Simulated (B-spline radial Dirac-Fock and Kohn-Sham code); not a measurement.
**Core-hole lifetimes of Pu³⁺**

System: plutonium as Pu³⁺ in the configuration [Rn] 5f5.

The run's input, task.json:

```json
{"items": [{
  "Z": 94,
  "q": 3,
  "cfg": [[1, 0, 2], [2, 0, 2], [2, 1, 6], [3, 0, 2], [3, 1, 6], [3, 2, 10], [4, 0, 2], [4, 1, 6], [4, 2, 10], [4, 3, 14], [5, 0, 2], [5, 1, 6], [5, 2, 10], [5, 3, 5], [6, 0, 2], [6, 1, 6]],
  "A": 244,
  "rrms": 5.8948,
  "do": ["binding", "quiet", "decay"],
  "holes": ["K", "L1", "L2", "L3", "M1", "M2", "M3", "M4", "M5", "N1", "N2", "N3", "N4", "N5", "N6", "N7"]
}]}
```

Run with: `python xray_run.py task.json out`

Method: independent-particle radiative and Coulomb Auger rates from relativistic LDA hole-state orbitals, with Dirac-Fock energies. Computed with an atomic code on a B-spline grid.

Partial widths are in eV. Coster-Kronig decay leaves a hole in the same principal shell; its rates are the weakest part of the model, often 1.5 to 2.5 times too large and more for N holes. Holes without an open Auger channel, or with an unreliable SCF state, are not listed.

```
      hole  radiative  Auger  Coster-Kronig  total  fluorescence yield  lifetime (fs)
    K (1s)       99.0   2.13              0    101               0.979        0.00651
   L1 (2s)       2.74   2.27           11.5   16.6               0.166         0.0397
L2 (2p1/2)       4.72   3.13           2.55   10.4               0.454         0.0633
L3 (2p3/2)       3.96   4.70              0   8.65               0.457         0.0761
   M1 (3s)      0.132   1.69           17.9   19.8             0.00668         0.0333
M2 (3p1/2)      0.143   1.80           13.2   15.1             0.00942         0.0435
M3 (3p3/2)      0.159   2.55           8.44   11.1              0.0143         0.0590
M4 (3d3/2)      0.209   3.49          0.307   4.00              0.0521          0.164
M5 (3d5/2)      0.193   3.74              0   3.93              0.0490          0.167
   N1 (4s)    0.00792  0.471           14.3   14.8            0.000536         0.0445
N2 (4p1/2)    0.00978  0.510           12.0   12.5            0.000781         0.0526
N3 (4p3/2)    0.00685  0.579           7.80   8.39            0.000817         0.0785
N4 (4d3/2)    0.00467  0.696           4.92   5.62            0.000831          0.117
N5 (4d5/2)    0.00360  0.796           5.35   6.15            0.000584          0.107
N6 (4f5/2)   0.000149  0.343              0  0.343            0.000434           1.92
N7 (4f7/2)   0.000134  0.409              0  0.409            0.000328           1.61
```
